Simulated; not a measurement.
Consider the formal exchange of groups at the Si–S bond: `C=CS[SiH2]N` + `C=CCB(F)F` → `N[SiH2]B(F)F` + `C=CCSC=C`.

Isolated molecules relaxed with PBE0-D4/def2-TZVP; ΔE leaves out vibrations. CCSD(T)/CBS is the MP2 limit (def2-TZVPP, def2-QZVPP) plus CCSD(T) − MP2 in def2-TZVPP, frozen cores. Functionals use def2-TZVPP. B3LYP here is the variant with VWN-RPA as its local correlation; programs differ in this. Each species was taken in one conformer, which may not be the lowest.

`C=CS[SiH2]N`:

```xyz
12

C     0.453    0.489    2.505
C    -0.254    0.114    1.447
S     0.025   -1.388    0.575
Si   -0.541   -0.759   -1.397
N     0.492    0.315   -2.236
H     0.194    1.394    3.043
H     1.291   -0.093    2.871
H    -1.094    0.712    1.102
H    -1.847   -0.065   -1.272
H    -0.619   -2.037   -2.142
H     0.477    1.296   -2.005
H     1.422    0.023   -2.490
```

`C=CCB(F)F`:

Cartesian coordinates in Å:
```
C 0.106 1.242 1.430
C -0.133 0.854 0.186
C 0.505 -0.323 -0.476
B -0.493 -1.413 -0.988
F -0.092 -2.649 -1.230
F -1.764 -1.151 -1.235
H 0.814 0.717 2.064
H -0.399 2.099 1.860
H -0.854 1.408 -0.411
H 1.057 0.005 -1.371
H 1.254 -0.788 0.172
```

`N[SiH2]B(F)F`:

Z-matrix (Å, degrees):
```
Si
B 1 2.043
N 1 1.721 2 116.7
H 1 1.488 2 107.1 3 -121.5
H 1 1.488 2 107.1 3 121.5
F 2 1.323 1 122.7 3 0.4
F 2 1.323 1 121.7 3 -179.6
H 3 1.008 1 119.4 2 70.6
H 3 1.008 1 119.4 2 -70.3
```

`C=CCSC=C`:

Z-matrix (Å, degrees):
```
C
C 1 1.486
S 1 1.818 2 112.6
H 1 1.093 2 111.1 3 -115.6
H 1 1.092 2 111.7 3 123.8
C 2 1.326 1 124.0 3 -117.1
H 2 1.087 1 115.9 3 61.1
C 3 1.743 1 100.7 2 63.2
H 6 1.084 2 121.5 1 179.4
H 6 1.086 2 121.4 1 -1.2
C 8 1.328 3 123.9 1 158.0
H 8 1.087 3 114.8 1 -25.5
H 11 1.084 8 122.2 3 -3.5
H 11 1.083 8 120.3 3 175.6
```

Is it downhill or uphill in electronic energy at CCSD(T)/CBS, and by how much? (Best estimate.)

Computed: Uphill: ΔE = +1.46 eV.

What do these levels give: r2SCAN-D4, B3LYP-D4, ωB97X-V, PBE, r2SCAN, B3LYP, HF/def2-TZVPP, MP2/def2-TZVPP, HF/def2-QZVPP, SCS-MP2/def2-QZVPP, MP2/CBS(def2), CCSD/CBS(def2)? (Best estimate.)

The calculation gave: r2SCAN-D4 1.47, B3LYP-D4 1.42, ωB97X-V 1.43, PBE 1.36, r2SCAN 1.48, B3LYP 1.43, HF/def2-TZVPP 1.55, MP2/def2-TZVPP 1.50, HF/def2-QZVPP 1.56, SCS-MP2/def2-QZVPP 1.48, MP2/CBS(def2) 1.52, CCSD/CBS(def2) 1.49 eV.

Largest T1 diagnostic among the species: 0.013.

In def2-TZVPP, CCSD(T) changes the Hartree–Fock value by −0.11 eV (the triples alone add −0.02 eV) and MP2 changes it by −0.05 eV. From PBE to PBE0 (25 % exact exchange), in def2-TZVPP and without D4, ΔE moves by +0.08 eV.

Wall-clock times of runs on species here (9 to 14 atoms): PBE0-D4/def2-TZVPP single point (4 runs), 1.2 to 3.5 s each on 2 to 4 threads, plus one NVIDIA H100 GPU for one of the runs; r2SCAN-D4/def2-TZVPP single point (4 runs), 2.1 to 5.5 s each on 2 to 4 threads, plus one NVIDIA H100 GPU for one of the runs; PBE0-D4/def2-TZVP relaxation (4 runs), 22 to 52 s each on 2 to 4 threads, plus one NVIDIA H100 GPU for one of the runs; PBE0-D4/def2-TZVP vibrational analysis (2 runs), 52 to 80 s each on 2 to 4 threads. They ran on various AMD EPYC and Arm Neoverse processors. The hosts and some GPUs were shared with other jobs. The program was a development build.
